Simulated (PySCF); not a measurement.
SMILES C[CH2][Ge]([CH3])([CH3])[F] (C4H11FGe) (GFN2-xTB optimised geometry):

```
17

C     -0.205    -2.176     1.649
C     -0.593    -0.705     1.694
Ge    -0.143     0.274     0.000
C     -0.575     2.218     0.000
C     -0.561    -0.675    -1.698
F      1.646     0.274     0.000
H     -0.414    -2.658     2.603
H      0.858    -2.277     1.437
H     -0.760    -2.699     0.872
H     -0.068    -0.207     2.509
H     -1.661    -0.602     1.884
H     -1.646     2.374    -0.076
H     -0.090     2.699    -0.844
H     -0.217     2.682     0.914
H     -0.065    -1.641    -1.715
H     -1.631    -0.827    -1.801
H     -0.207    -0.092    -2.542
```

Calculation: PBE0/def2-SVP run with PySCF.

**Question.** What are the frontier orbital energies and the dipole moment?

**Answer.** HOMO-2 -9.79 eV, HOMO-1 -8.32 eV, HOMO -7.92 eV, LUMO 1.05 eV, LUMO+1 1.58 eV; dipole moment 2.70 D.

On the same geometry PBE/def2-SVP (PySCF) gives HOMO-2 -8.06 eV, HOMO-1 -6.85 eV, HOMO -6.55 eV, LUMO 0.22 eV, LUMO+1 0.67 eV; dipole moment 2.50 D.

Meta-Löwdin charges at PBE0/def2-SVP: C1 -0.29, C2 -0.37, Ge3 0.98, C4 -0.52, C5 -0.52, F6 -0.51, H7 0.10, H8 0.10, H9 0.09, H10 0.11, H11 0.10, H12 0.11, H13 0.12, H14 0.12, H15 0.12, H16 0.11, H17 0.12.
